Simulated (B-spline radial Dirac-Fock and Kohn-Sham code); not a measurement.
The computed values come from an atomic code on a B-spline grid: Dirac-Fock energy differences between relaxed states, corrected for Breit and QED terms. Free atoms and ions in their tabulated ground configurations, energies from the vacuum level.

Question: Order these levels by binding energy, lowest first.
A. Sc³⁺ 1s
B. Bk⁺ 3s
C. Sm⁶⁺ 2s
D. Am⁴⁺ 3d3/2
E. Np⁺ 3s
F. Pm⁷⁺ 2p1/2

Answer: D (4151.9 eV), A (4536.6 eV), E (5760.8 eV), B (6564.8 eV), F (7129.8 eV), C (7839.8 eV).
